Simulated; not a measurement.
Cm58+, 38 electrons, occupied as [Kr] 4d2. Calculated with a radial shooting solver on a logarithmic mesh with Libxc functionals: scalar-relativistic Kohn-Sham, PBE, spin-unpolarised, spherical densities, point nucleus.

Normalised radial functions P(r) = r R(r), r in bohr:

```
   r/bohr * 3d, o 4p (the largest magnitude, 2.85, reaches the edge; | marks zero, & curves that meet)
0.0009424                             &
 0.001351                             &
 0.001921                             &
 0.002753                             *o
 0.003914                             *o
  0.00561                             * o
 0.007978                             *  o
  0.01134                             |*   o
  0.01626                             | *    o
  0.02312                             |   *    o
  0.03314                             |      * o
  0.04712                             |   o         *
  0.06753                        o    |                     *
  0.09603                o            |                          *
   0.1376                     o       |                        *
   0.1957                             |        o     *
   0.2805                             |    *               o
   0.3989                             |*            o
   0.5717                             *  o
   0.8129                             &
```

3d: eigenvalue -7235.0 eV, 0 radial nodes, <r> = 0.128 bohr, 90 % of the charge inside 0.198 bohr. 4p: eigenvalue -3986.2 eV, 2 radial nodes at r = 0.0568, 0.165 bohr, <r> = 0.289 bohr, 90 % of the charge inside 0.413 bohr.

Run time: the run behind this took 0.13 s of wall time on one thread (processor not recorded).
